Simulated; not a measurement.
# Molecular dynamics of ClF4GeH

Input file:

```yaml
crystal:
  periodic: [false, false, false]
  atoms:
    - { symbol: Ge, position_ang: [-0.247873, 0.004967, -0.033035] }
    - { symbol: F, position_ang: [-0.00728, -0.04273, 1.858479] }
    - { symbol: F, position_ang: [1.454195, 0.031529, -0.1786] }
    - { symbol: F, position_ang: [-0.627438, 1.449672, -0.851541] }
    - { symbol: F, position_ang: [-0.613416, -1.491137, -0.756296] }
    - { symbol: Cl, position_ang: [-2.404141, 0.05972, 1.0454] }
    - { symbol: H, position_ang: [-1.143449, -0.012022, 1.976995] }
basis:
  gaussian: { orbitals: def2-SVP }
hamiltonian:
  xc: cam_b3lyp
md:
  timestep: 0.5
  n_steps: 200
  ensemble: nve
  temperature: 300.0
  initial_velocities: maxwell_boltzmann
  seed: 10261
```

Run as:

```bash
$ dft run input.yaml --threads 4 --pin off --max-ram 5120MiB --backend cpu --events-out ev --progress --plain --runs-dir out
```

It starts at the highest image of a converged band, a first-order saddle point between two minima.

Output, in part (one step line in 4, the closing report, with atoms numbered from 0):

```
md step     0: t =     0.00 fs  T =   300.0 K  F+E_penalty+E_count = -79909.15832254 eV  E_kin = 0.193890 eV  conserved = -79908.96443254 eV  (27 SCF iters)
md step     4: t =     2.00 fs  T =   283.9 K  F+E_penalty+E_count = -79909.14787541 eV  E_kin = 0.183475 eV  conserved = -79908.96440032 eV  (25 SCF iters)
md step     8: t =     4.00 fs  T =   245.7 K  F+E_penalty+E_count = -79909.12315207 eV  E_kin = 0.158805 eV  conserved = -79908.96434732 eV  (26 SCF iters)
md step    12: t =     6.00 fs  T =   204.7 K  F+E_penalty+E_count = -79909.09658053 eV  E_kin = 0.132269 eV  conserved = -79908.96431138 eV  (26 SCF iters)
md step    16: t =     8.00 fs  T =   174.7 K  F+E_penalty+E_count = -79909.07718690 eV  E_kin = 0.112890 eV  conserved = -79908.96429688 eV  (27 SCF iters)
md step    20: t =    10.00 fs  T =   161.9 K  F+E_penalty+E_count = -79909.06890700 eV  E_kin = 0.104616 eV  conserved = -79908.96429062 eV  (27 SCF iters)
md step    24: t =    12.00 fs  T =   168.7 K  F+E_penalty+E_count = -79909.07333681 eV  E_kin = 0.109048 eV  conserved = -79908.96428916 eV  (27 SCF iters)
md step    28: t =    14.00 fs  T =   195.1 K  F+E_penalty+E_count = -79909.09041663 eV  E_kin = 0.126113 eV  conserved = -79908.96430348 eV  (32 SCF iters)
md step    32: t =    16.00 fs  T =   235.2 K  F+E_penalty+E_count = -79909.11631830 eV  E_kin = 0.151979 eV  conserved = -79908.96433957 eV  (32 SCF iters)
md step    36: t =    18.00 fs  T =   276.2 K  F+E_penalty+E_count = -79909.14286486 eV  E_kin = 0.178494 eV  conserved = -79908.96437134 eV  (32 SCF iters)
md step    40: t =    20.00 fs  T =   308.8 K  F+E_penalty+E_count = -79909.16389834 eV  E_kin = 0.199548 eV  conserved = -79908.96435060 eV  (32 SCF iters)
md step    44: t =    22.00 fs  T =   340.5 K  F+E_penalty+E_count = -79909.18437191 eV  E_kin = 0.220051 eV  conserved = -79908.96432095 eV  (32 SCF iters)
md step    48: t =    24.00 fs  T =   379.5 K  F+E_penalty+E_count = -79909.20963232 eV  E_kin = 0.245270 eV  conserved = -79908.96436251 eV  (33 SCF iters)
md step    52: t =    26.00 fs  T =   415.4 K  F+E_penalty+E_count = -79909.23284775 eV  E_kin = 0.268501 eV  conserved = -79908.96434721 eV  (33 SCF iters)
md step    56: t =    28.00 fs  T =   455.9 K  F+E_penalty+E_count = -79909.25889593 eV  E_kin = 0.294624 eV  conserved = -79908.96427234 eV  (31 SCF iters)
md step    60: t =    30.00 fs  T =   524.4 K  F+E_penalty+E_count = -79909.30324636 eV  E_kin = 0.338929 eV  conserved = -79908.96431718 eV  (32 SCF iters)
md step    64: t =    32.00 fs  T =   608.0 K  F+E_penalty+E_count = -79909.35736899 eV  E_kin = 0.392975 eV  conserved = -79908.96439443 eV  (32 SCF iters)
md step    68: t =    34.00 fs  T =   688.0 K  F+E_penalty+E_count = -79909.40897845 eV  E_kin = 0.444666 eV  conserved = -79908.96431287 eV  (32 SCF iters)
md step    72: t =    36.00 fs  T =   784.2 K  F+E_penalty+E_count = -79909.47127231 eV  E_kin = 0.506845 eV  conserved = -79908.96442713 eV  (32 SCF iters)
md step    76: t =    38.00 fs  T =   865.0 K  F+E_penalty+E_count = -79909.52355691 eV  E_kin = 0.559069 eV  conserved = -79908.96448810 eV  (27 SCF iters)
md step    80: t =    40.00 fs  T =   913.1 K  F+E_penalty+E_count = -79909.55452996 eV  E_kin = 0.590154 eV  conserved = -79908.96437554 eV  (33 SCF iters)
md step    84: t =    42.00 fs  T =   960.5 K  F+E_penalty+E_count = -79909.58519433 eV  E_kin = 0.620754 eV  conserved = -79908.96444002 eV  (33 SCF iters)
md step    88: t =    44.00 fs  T =   992.1 K  F+E_penalty+E_count = -79909.60564019 eV  E_kin = 0.641209 eV  conserved = -79908.96443082 eV  (32 SCF iters)
md step    92: t =    46.00 fs  T =  1015.9 K  F+E_penalty+E_count = -79909.62087315 eV  E_kin = 0.656596 eV  conserved = -79908.96427689 eV  (33 SCF iters)
md step    96: t =    48.00 fs  T =  1071.7 K  F+E_penalty+E_count = -79909.65707221 eV  E_kin = 0.692668 eV  conserved = -79908.96440446 eV  (32 SCF iters)
md step   100: t =    50.00 fs  T =  1131.4 K  F+E_penalty+E_count = -79909.69557813 eV  E_kin = 0.731222 eV  conserved = -79908.96435566 eV  (33 SCF iters)
md step   104: t =    52.00 fs  T =  1205.6 K  F+E_penalty+E_count = -79909.74352869 eV  E_kin = 0.779204 eV  conserved = -79908.96432513 eV  (33 SCF iters)
md step   108: t =    54.00 fs  T =  1299.2 K  F+E_penalty+E_count = -79909.80418084 eV  E_kin = 0.839693 eV  conserved = -79908.96448816 eV  (33 SCF iters)
md step   112: t =    56.00 fs  T =  1364.0 K  F+E_penalty+E_count = -79909.84600324 eV  E_kin = 0.881582 eV  conserved = -79908.96442157 eV  (32 SCF iters)
md step   116: t =    58.00 fs  T =  1412.8 K  F+E_penalty+E_count = -79909.87751534 eV  E_kin = 0.913104 eV  conserved = -79908.96441131 eV  (32 SCF iters)
md step   120: t =    60.00 fs  T =  1445.7 K  F+E_penalty+E_count = -79909.89887359 eV  E_kin = 0.934352 eV  conserved = -79908.96452122 eV  (33 SCF iters)
md step   124: t =    62.00 fs  T =  1435.3 K  F+E_penalty+E_count = -79909.89203890 eV  E_kin = 0.927659 eV  conserved = -79908.96438016 eV  (33 SCF iters)
md step   128: t =    64.00 fs  T =  1419.6 K  F+E_penalty+E_count = -79909.88190972 eV  E_kin = 0.917514 eV  conserved = -79908.96439559 eV  (33 SCF iters)
md step   132: t =    66.00 fs  T =  1394.9 K  F+E_penalty+E_count = -79909.86595360 eV  E_kin = 0.901499 eV  conserved = -79908.96445411 eV  (33 SCF iters)
md step   136: t =    68.00 fs  T =  1350.7 K  F+E_penalty+E_count = -79909.83724757 eV  E_kin = 0.872969 eV  conserved = -79908.96427830 eV  (27 SCF iters)
md step   140: t =    70.00 fs  T =  1332.9 K  F+E_penalty+E_count = -79909.82584707 eV  E_kin = 0.861470 eV  conserved = -79908.96437742 eV  (26 SCF iters)
md step   144: t =    72.00 fs  T =  1320.8 K  F+E_penalty+E_count = -79909.81801637 eV  E_kin = 0.853653 eV  conserved = -79908.96436368 eV  (27 SCF iters)
md step   148: t =    74.00 fs  T =  1316.3 K  F+E_penalty+E_count = -79909.81502898 eV  E_kin = 0.850752 eV  conserved = -79908.96427673 eV  (27 SCF iters)
md step   152: t =    76.00 fs  T =  1341.3 K  F+E_penalty+E_count = -79909.83133471 eV  E_kin = 0.866906 eV  conserved = -79908.96442870 eV  (34 SCF iters)
md step   156: t =    78.00 fs  T =  1352.5 K  F+E_penalty+E_count = -79909.83852089 eV  E_kin = 0.874100 eV  conserved = -79908.96442094 eV  (34 SCF iters)
md step   160: t =    80.00 fs  T =  1350.3 K  F+E_penalty+E_count = -79909.83710069 eV  E_kin = 0.872723 eV  conserved = -79908.96437723 eV  (25 SCF iters)
md step   164: t =    82.00 fs  T =  1341.6 K  F+E_penalty+E_count = -79909.83163501 eV  E_kin = 0.867108 eV  conserved = -79908.96452723 eV  (34 SCF iters)
md step   168: t =    84.00 fs  T =  1288.8 K  F+E_penalty+E_count = -79909.79736140 eV  E_kin = 0.832967 eV  conserved = -79908.96439431 eV  (26 SCF iters)
md step   172: t =    86.00 fs  T =  1227.2 K  F+E_penalty+E_count = -79909.75752598 eV  E_kin = 0.793160 eV  conserved = -79908.96436637 eV  (26 SCF iters)
md step   176: t =    88.00 fs  T =  1168.5 K  F+E_penalty+E_count = -79909.71966103 eV  E_kin = 0.755225 eV  conserved = -79908.96443585 eV  (27 SCF iters)
md step   180: t =    90.00 fs  T =  1101.5 K  F+E_penalty+E_count = -79909.67613391 eV  E_kin = 0.711882 eV  conserved = -79908.96425155 eV  (26 SCF iters)
md step   184: t =    92.00 fs  T =  1074.2 K  F+E_penalty+E_count = -79909.65860605 eV  E_kin = 0.694280 eV  conserved = -79908.96432593 eV  (25 SCF iters)
md step   188: t =    94.00 fs  T =  1071.2 K  F+E_penalty+E_count = -79909.65670658 eV  E_kin = 0.692342 eV  conserved = -79908.96436452 eV  (27 SCF iters)
md step   192: t =    96.00 fs  T =  1079.6 K  F+E_penalty+E_count = -79909.66201856 eV  E_kin = 0.697749 eV  conserved = -79908.96426955 eV  (25 SCF iters)
md step   196: t =    98.00 fs  T =  1121.1 K  F+E_penalty+E_count = -79909.68897770 eV  E_kin = 0.724565 eV  conserved = -79908.96441225 eV  (26 SCF iters)
md step   200: t =   100.00 fs  T =  1153.8 K  F+E_penalty+E_count = -79909.71015191 eV  E_kin = 0.745722 eV  conserved = -79908.96442971 eV  (28 SCF iters)
Total energy: -79909.71026573 eV, -2936.6276875186 hartree
Atom 0 at     0.202560     0.039704    -0.008161 Å, force    -1.416219     1.055788     0.125444 eV/Å
Atom 1 at     0.207202     0.177407     1.679251 Å, force     0.566244     0.003622     0.054421 eV/Å
Atom 2 at     1.681765    -0.254086    -0.753502 Å, force     0.438785     0.209793     0.077930 eV/Å
Atom 3 at    -0.710775     1.360262    -0.592337 Å, force     0.871755     0.317089     0.026888 eV/Å
Atom 4 at    -0.860665    -1.160231    -0.442552 Å, force    -0.445587    -1.617563    -0.326720 eV/Å
Atom 5 at    -3.321209    -0.130764     1.094372 Å, force     0.033815    -0.297393    -0.212612 eV/Å
Atom 6 at    -3.447592     0.866582     1.877289 Å, force    -0.048794     0.328664     0.254648 eV/Å
Dipole moment:     0.151898     0.212641     0.215205 e Å
```

All steps were run. The conserved energy stayed within 0.029 meV per atom of its start (net change 0.00043 meV per atom), so the integration is sound. The kinetic energy rose, since the run started high on the potential surface and went downhill. It ends in pieces (ClH + F4Ge), so much of that is their flight and rotation, not heat. A run of 0.1 ps of so small a system gives no equilibrium averages. The orbitals stay closed-shell, which can raise the energy where a bond breaks towards radicals; this wasn't checked here.

Between its relaxed ends the band would form Ge1–Cl6, F2–H7 and break Ge1–F2, Cl6–H7. These pairs go: Ge1–Cl6 2.41 → 3.70 Å, F2–H7 1.14 → 3.72 Å, Ge1–F2 1.91 → 1.69 Å, Cl6–H7 1.57 → 1.27 Å. In the last frame they stand as before the step (other bonds may differ from the relaxed reactants and products). It ends as ClH + F4Ge. Pairs count as bonded within 1.25 times the sum of covalent radii (0.12 Å more for H–H).

Last frame:

```xyz
7
Properties=species:S:1:pos:R:3
Ge 0.203 0.040 -0.008
F 0.207 0.177 1.679
F 1.682 -0.254 -0.753
F -0.711 1.360 -0.592
F -0.861 -1.160 -0.443
Cl -3.321 -0.131 1.094
H -3.448 0.867 1.877
```

The run took 7.3 min on 4 threads of Arm Neoverse V1, with other jobs on the host, peak memory 0.34 GiB.
